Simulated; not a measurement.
An input meant for (H3Sn)2O (Sn2OH6) (charge 0, singlet; atoms displaced at random, 0.03 Å in each coordinate).

```yaml
crystal:
  periodic: [false, false, false]
  atoms:
    - {symbol: Sn, position_ang: [-0.212772, 1.773367, 0.431972]}
    - {symbol: H, position_ang: [-1.780507, 2.354881, 0.148479]}
    - {symbol: H, position_ang: [-0.057279, 1.157119, 2.035407]}
    - {symbol: H, position_ang: [1.003230, 2.843587, 0.062901]}
    - {symbol: O, position_ang: [0.033378, 0.239480, -0.814723]}
    - {symbol: Sn, position_ang: [0.239337, -1.699694, -0.517933]}
    - {symbol: H, position_ang: [-1.148790, -2.313521, 0.275189]}
    - {symbol: H, position_ang: [1.616886, -1.971997, 0.497566]}
    - {symbol: H, position_ang: [0.457414, -2.424763, -2.102812]}
basis:
  gaussian: {orbitals: def2-SVP, fitting: {mean_field: def2-universal-jkfit}, final_grid: {core_spheres: 20, valence_spheres: 16, degree: 47}}
magnetization: {spin_polarized: true, initial_magnetization: 4}
hamiltonian: {xc: {name: PBE}, dispersion: d3bj}
scf: {omitted_lower_state_checks: [starts]}
```

```sh
$ dft run in.yaml --threads 4 --pin off --events-out ev --progress --plain --max-ram 3916MiB
```

It prints (some lines left out):

```
Functional definition: PBE
621 factors; integrals over basis functions are off by at most 3.8e-1 eV
mean field evaluation 1: about -13780.8152 eV, gradient 4.7e1 eV
mean field evaluation 2: about -13611.0553 eV, gradient 1.4e2 eV
mean field evaluation 4: about -13768.4072 eV, gradient 3.9e1 eV
mean field evaluation 8: about -13790.9742 eV, gradient 5.3e0 eV
mean field evaluation 16: about -13791.2265 eV, gradient 1.8e-2 eV
mean field evaluation 32: about -13791.2265 eV, gradient 1.8e-5 eV
mean field -13791.22650512 eV, -506.8182260340 hartree, gradient 1.8e-5 eV, S^2 6.010290; 0 other end points of the search recorded, 0 dependent functions left out
reference -13791.22655645 eV, -506.8182279206 hartree; 31, 27 occupied and 65, 69 virtual orbitals, 621 factors
Total energy: -13791.39101994 eV, -506.8242718423 hartree
Checks for a lower state left out: starts
```

In this input the spin is set far too high (4 unpaired electrons typed, 0 in the singlet as meant). The calculation finished and met its thresholds. The result belongs to that input, not to the species as meant.

In the def2 sets Sn takes a core potential; there is no spin–orbit coupling.

The run behind this (9 atoms in its input) took 2.3 s of wall time on 4 threads of Arm Neoverse V2. The host was shared, so the time is rough. The program was a development build.
